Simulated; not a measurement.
The gradient vanishes at this geometry of Li(OH).

```xyz
3

Li    -0.8497    -0.7919    -0.7307
O      0.1301     0.1208     0.1118
H      0.7196     0.6712     0.6188
```
Charge 0, spin multiplicity 1.

Q: A frequency calculation with frozen-core MP2/def2-TZVP, restricted follows. What does it show?

A: Minimum. Vibrational wavenumbers (cm⁻¹): 386, 386, 966, 4002. Frozen core orbitals: 1, fewer than the noble-gas cores hold.
